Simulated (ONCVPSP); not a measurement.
# Building the ONCV potential for thallium (Tl) (PBE, scalar-relativistic).

ONCVPSP 4.0.1 was run on this input:

```
# ATOM AND REFERENCE CONFIGURATION
# atsym  z   nc   nv     iexc    psfile
  Tl 81.00   10    5        4      upf
#
#   n    l    f
    1    0    2.00
    2    0    2.00
    2    1    6.00
    3    0    2.00
    3    1    6.00
    3    2   10.00
    4    0    2.00
    4    1    6.00
    4    2   10.00
    4    3   14.00
    5    0    2.00
    5    1    6.00
    5    2   10.00
    6    0    1.00
    6    1    2.00
#
# PSEUDOPOTENTIAL AND OPTIMIZATION
# lmax
    2
#
#   l,   rc,      ep,       ncon, nbas, qcut
    0    1.50    0.00    3    6   10.00
    1    1.85    0.00    4    8    8.80
    2    1.95    0.00    3    7    7.70
#
# LOCAL POTENTIAL
# lloc, lpopt,  rc(5),   dvloc0
    4    5    1.40    3.00
#
# VANDERBILT-KLEINMAN-BYLANDER PROJECTORs
# l, nproj, debl
    0    2    3.50
    1    2    2.10
    2    3    1.60
#
# MODEL CORE CHARGE
# icmod, fcfact, rcfact
    1    0.20    0.00
#
# LOG DERIVATIVE ANALYSIS
# epsh1, epsh2, depsh
   -6.00    5.00    0.04
#
# OUTPUT GRID
# rlmax, drl
    6.00    0.01
#
# TEST CONFIGURATIONS
# ncnf
    4
# nvcnf
#   n    l    f
    5
    5    0    2.00
    5    1    6.00
    5    2   10.00
    6    0    2.00
    6    1    1.00
#
    5
    5    0    2.00
    5    1    6.00
    5    2   10.00
    6    0    2.00
    6    1    0.00
#
    5
    5    0    2.00
    5    1    6.00
    5    2   10.00
    6    0    1.00
    6    1    0.00
#
    5
    5    0    1.00
    5    1    6.00
    5    2   10.00
    6    0    2.00
    6    1    1.00
#
```

Command:

```bash
oncvpsp.x < Tl.dat > Tl.out
```

Output (shortened: citation, most of the input echo, consistency checks and plot data are left out):

```
ONCVPSP  (Optimized Norm-Conservinng Vanderbilt PSeudopotential)
scalar-relativistic version 4.0.1

#   n    l    f        energy (Ha)
    1    0    2.00    -3.1472388E+03
    2    0    2.00    -5.6040898E+02
    2    1    6.00    -4.8190833E+02
    3    0    2.00    -1.3381951E+02
    3    1    6.00    -1.1123154E+02
    3    2   10.00    -8.7859531E+01
    4    0    2.00    -2.9923683E+01
    4    1    6.00    -2.2521434E+01
    4    2   10.00    -1.3853183E+01
    4    3   14.00    -4.2617122E+00
    5    0    2.00    -4.8859637E+00
    5    1    6.00    -2.8683823E+00
    5    2   10.00    -6.3655428E-01
    6    0    1.00    -3.9659092E-01
    6    1    2.00    -1.1662594E-01

Reference configufation results
  iterations    24
  all-electron total energy (Ha)   -2.02456733D+04

Begin loop to  construct optimized pseudo wave functions
and semi-local pseudopoentials for all angular momenta

Calculating optimized projector #   1

 for l=   0

    Fraction of norm inside rc  0.972124
    Optimizing pswf for qcut=  10.00 a_B^-1,  ecut=  49.97 Ha
    Residual kinetic energy error=  3.64D-07 Ha

    Energy error per electron        Cutoff
         Ha          eV             Ha
         0.01000     0.27211       24.04
         0.00100     0.02721       30.38
         0.00010     0.00272       35.61
         0.00001     0.00027       39.62

Calculating optimized projector #   2

 for l=   0

    Fraction of norm inside rc  0.102759
    Optimizing pswf for qcut=  10.00 a_B^-1,  ecut=  49.97 Ha
    Residual kinetic energy error=  4.67D-08 Ha

    Energy error per electron        Cutoff
         Ha          eV             Ha
         0.01000     0.27211       21.78
         0.00100     0.02721       29.79
         0.00010     0.00272       36.30
         0.00001     0.00027       41.25

Calculating optimized projector #   1

 for l=   1

    Fraction of norm inside rc  0.981074
    Optimizing pswf for qcut=   8.80 a_B^-1,  ecut=  38.75 Ha
    Residual kinetic energy error=  7.50D-09 Ha

    Energy error per electron        Cutoff
         Ha          eV             Ha
         0.01000     0.27211       14.82
         0.00100     0.02721       18.97
         0.00010     0.00272       22.55
         0.00001     0.00027       25.81

Calculating optimized projector #   2

 for l=   1

    Fraction of norm inside rc  0.066898
    Optimizing pswf for qcut=   8.80 a_B^-1,  ecut=  38.75 Ha
    Residual kinetic energy error=  1.71D-08 Ha

    Energy error per electron        Cutoff
         Ha          eV             Ha
         0.01000     0.27211       10.25
         0.00100     0.02721       14.15
         0.00010     0.00272       17.32
         0.00001     0.00027       20.86

   Wellstate for l =  2  n =  7
     eigenvalue =   0.9634
     asymptotic potential =   1.4634
     half-point radius =  5.5217

   Wellstate for l =  2  n =  7
     eigenvalue =   2.5634
     asymptotic potential =   3.0634
     half-point radius =  3.3484

Calculating optimized projector #   1

 for l=   2

    Fraction of norm inside rc  0.859224
    Optimizing pswf for qcut=   7.71 a_B^-1,  ecut=  29.68 Ha
    Residual kinetic energy error=  5.63D-07 Ha

    Energy error per electron        Cutoff
         Ha          eV             Ha
         0.01000     0.27211       16.95
         0.00100     0.02721       21.03
         0.00010     0.00272       24.24
         0.00001     0.00027       26.61

Calculating optimized projector #   2

 for l=   2

    Fraction of norm inside rc  0.066079
    Optimizing pswf for qcut=   7.71 a_B^-1,  ecut=  29.68 Ha
    Residual kinetic energy error=  3.92D-07 Ha

    Energy error per electron        Cutoff
         Ha          eV             Ha
         0.01000     0.27211       14.40
         0.00100     0.02721       19.22
         0.00010     0.00272       23.11
         0.00001     0.00027       26.09

Calculating optimized projector #   3

 for l=   2

    Fraction of norm inside rc  0.175620
    Optimizing pswf for qcut=   7.71 a_B^-1,  ecut=  29.68 Ha
    Residual kinetic energy error=  2.84D-06 Ha

    Energy error per electron        Cutoff
         Ha          eV             Ha
         0.01000     0.27211       17.83
         0.00100     0.02721       22.02
         0.00010     0.00272       25.40
         0.00001     0.00027       28.53

Construct Vanderbilt / Kleinmman-Bylander projectors

B matrix Hermiticity error, ll=   0
   1   2    1.0054E-03

  Orthonormal projector coefficients  1.1762E+01 -1.0421E+00

B matrix Hermiticity error, ll=   1
   1   2    3.3470E-04

  Orthonormal projector coefficients  2.2765E+00 -7.3855E-01

B matrix Hermiticity error, ll=   2
   1   2   -1.7082E-04
   1   3   -4.5784E-04
   2   3   -1.0460E-04

  Orthonormal projector coefficients  3.7414E+00 -9.0396E-01 -1.0428E-01

Model core correction analysis
  based on d2Exc/dn_idn_j

d2excae - all-electron derivatives

   -3.082583D-02   -2.643819D-02   -1.484759D-02   -1.955622D-03
   -9.262001D-04
   -2.644096D-02   -2.571923D-02   -1.769729D-02   -2.371945D-03
   -7.996152D-04
   -1.488486D-02   -1.779501D-02   -1.772115D-02   -4.711614D-03
   -8.588975D-04
   -2.064044D-03   -2.723257D-03   -5.626747D-03   -4.701372D-03
   -9.029038D-04
   -9.750209D-04   -9.673872D-04   -1.402930D-03   -1.288182D-03
   -2.923730D-04

d2excps - pseudofunction derivatives with no core correction

   -4.665171D-02   -3.676681D-02   -1.749037D-02   -3.616446D-03
   -1.494357D-03
   -3.677077D-02   -3.215703D-02   -1.921726D-02   -3.547172D-03
   -1.208975D-03
   -1.752814D-02   -1.931555D-02   -1.892219D-02   -4.983528D-03
   -9.415234D-04
   -3.725570D-03   -3.900391D-03   -5.903727D-03   -4.864230D-03
   -9.629265D-04
   -1.543527D-03   -1.377653D-03   -1.488567D-03   -1.350403D-03
   -3.130863D-04

rms 2nd derivative error    4.625115E-03

Polynomial model core charge

d2excps - pseudofunction derivatives with core correction

   -2.783675D-02   -2.472539D-02   -1.453893D-02   -1.810294D-03
   -8.244430D-04
   -2.472815D-02   -2.379337D-02   -1.704864D-02   -2.414528D-03
   -7.513736D-04
   -1.457616D-02   -1.714627D-02   -1.833312D-02   -4.717483D-03
   -8.251581D-04
   -1.918652D-03   -2.765751D-03   -5.632631D-03   -4.666376D-03
   -8.958410D-04
   -8.732330D-04   -9.191000D-04   -1.369199D-03   -1.281190D-03
   -2.867641D-04

rms 2nd derivative error    8.942605E-04

Pseudoatom total energy -174.439247

Diagnostic tests using Vanderbilt-Kleinman-Bylander pseudopotentials
  1 or more projectors used as specified by nproj input data

   l    rcore       rmatch      e in        delta e   norm test  slope test

   0   1.5000268   1.5455709  -4.8859637   0.0000032   1.0003965   1.0003699
   0   1.5000268   1.5455709  -0.3965909   0.0000091   1.0000531   1.0000353

   1   1.8604856   1.9169740  -2.8683823   0.0000034   1.0002923   1.0002786
   1   1.8604856   1.9169740  -0.1166259   0.0000029   1.0000314   1.0000247

   2   1.9516870   2.0109444  -0.6365543  -0.0000133   1.0001397   1.0001395
   2   1.9516870   2.0109444   0.9634457   0.0000548   1.0002800   1.0002800
   2   1.9516870   2.0109444   2.5634457   0.0001164   1.0002924   1.0002924

 Testing for bound ghosts
   n   l    E NL Schr. Eq   E Basis Diag.   E Cutoff

   1   0       -4.885960       -4.885958     57.56
   2   0       -0.396582       -0.362798     57.56

   2   1       -2.868379       -2.868379     88.34
   3   1       -0.116623       -0.071197     88.34

   3   2       -0.636568       -0.636495     90.73

 Testing for highly-localized positive-energy ghosts
       l    <radius>/rc     E Basis Diag.   E Cutoff

Test configuration 0

   n   l     f        eae           eps        diff
   1   0  2.0000-3147.23884159
   2   0  2.0000 -560.40897534
   2   1  6.0000 -481.90833416
   3   0  2.0000 -133.81950671
   3   1  6.0000 -111.23153960
   3   2 10.0000  -87.85953060
   4   0  2.0000  -29.92368285
   4   1  6.0000  -22.52143412
   4   2 10.0000  -13.85318325
   4   3 14.0000   -4.26171218
   5   0  2.0000   -4.88596369   -4.88596044    3.25D-06
   5   1  6.0000   -2.86838233   -2.86837891    3.42D-06
   5   2 10.0000   -0.63655428   -0.63656759   -1.33D-05
   6   0  1.0000   -0.39659092   -0.39658185    9.08D-06
   6   1  2.0000   -0.11662594   -0.11662302    2.92D-06

    Total energies and differences
      AE_ref= -2.02456733D+04  AE_tst= -2.02456733D+04  dif=  0.00D+00
      PS_ref= -1.74439247D+02  PS_tst= -1.74439247D+02  dif=  2.27D-13
      PSP excitation error= -2.27D-13

Test configuration 1

   n   l     f        eae           eps        diff
   1   0  2.0000-3147.16675197
   2   0  2.0000 -560.33830978
   2   1  6.0000 -481.83771902
   3   0  2.0000 -133.74832276
   3   1  6.0000 -111.16036230
   3   2 10.0000  -87.78847694
   4   0  2.0000  -29.85220981
   4   1  6.0000  -22.44999218
   4   2 10.0000  -13.78181525
   4   3 14.0000   -4.19033711
   5   0  2.0000   -4.81419271   -4.81349781    6.95D-04
   5   1  6.0000   -2.79651690   -2.79630814    2.09D-04
   5   2 10.0000   -0.56909593   -0.56913811   -4.22D-05
   6   0  2.0000   -0.35081799   -0.35075842    5.96D-05
   6   1  1.0000   -0.08711200   -0.08710989    2.11D-06

    Total energies and differences
      AE_ref= -2.02456733D+04  AE_tst= -2.02459454D+04  dif= -2.72D-01
      PS_ref= -1.74439247D+02  PS_tst= -1.74711331D+02  dif= -2.72D-01
      PSP excitation error=  3.55D-05

Test configuration 2

   n   l     f        eae           eps        diff
   1   0  2.0000-3147.43528570
   2   0  2.0000 -560.60588505
   2   1  6.0000 -482.10536992
   3   0  2.0000 -134.01579520
   3   1  6.0000 -111.42784467
   3   2 10.0000  -88.05590087
   4   0  2.0000  -30.11968699
   4   1  6.0000  -22.71747031
   4   2 10.0000  -14.04927118
   4   3 14.0000   -4.45778222
   5   0  2.0000   -5.08175107   -5.08148375    2.67D-04
   5   1  6.0000   -3.06448956   -3.06451338   -2.38D-05
   5   2 10.0000   -0.83623368   -0.83628428   -5.06D-05
   6   0  2.0000   -0.59935124   -0.59928825    6.30D-05

    Total energies and differences
      AE_ref= -2.02456733D+04  AE_tst= -2.02457555D+04  dif= -8.22D-02
      PS_ref= -1.74439247D+02  PS_tst= -1.74521358D+02  dif= -8.21D-02
      PSP excitation error= -5.07D-05

Test configuration 3

   n   l     f        eae           eps        diff
   1   0  2.0000-3147.82865530
   2   0  2.0000 -560.99584241
   2   1  6.0000 -482.49539932
   3   0  2.0000 -134.40598825
   3   1  6.0000 -111.81804434
   3   2 10.0000  -88.44588279
   4   0  2.0000  -30.51004359
   4   1  6.0000  -23.10776652
   4   2 10.0000  -14.43941547
   4   3 14.0000   -4.84785571
   5   0  2.0000   -5.47169460   -5.47311054   -1.42D-03
   5   1  6.0000   -3.45463327   -3.45543092   -7.98D-04
   5   2 10.0000   -1.21852848   -1.21860172   -7.32D-05
   6   0  1.0000   -0.93243611   -0.93251763   -8.15D-05

    Total energies and differences
      AE_ref= -2.02456733D+04  AE_tst= -2.02449918D+04  dif=  6.81D-01
      PS_ref= -1.74439247D+02  PS_tst= -1.73757432D+02  dif=  6.82D-01
      PSP excitation error= -3.23D-04

Test configuration 4

   n   l     f        eae           eps        diff
   1   0  2.0000-3147.85916774
   2   0  2.0000 -561.00184585
   2   1  6.0000 -482.50218861
   3   0  2.0000 -134.40377383
   3   1  6.0000 -111.81584495
   3   2 10.0000  -88.44355520
   4   0  2.0000  -30.50380035
   4   1  6.0000  -23.10048887
   4   2 10.0000  -14.42989932
   4   3 14.0000   -4.83273666
   5   0  1.0000   -5.39002404   -5.41202824   -2.20D-02
   5   1  6.0000   -3.34448465   -3.36098236   -1.65D-02
   5   2 10.0000   -1.05062557   -1.04871673    1.91D-03
   6   0  2.0000   -0.69605063   -0.69727164   -1.22D-03
   6   1  1.0000   -0.36030164   -0.36095043   -6.49D-04

    Total energies and differences
      AE_ref= -2.02456733D+04  AE_tst= -2.02408545D+04  dif=  4.82D+00
      PS_ref= -1.74439247D+02  PS_tst= -1.69605981D+02  dif=  4.83D+00
      PSP excitation error= -1.45D-02
```

The run took about 5 s on one core of a shared server CPU.
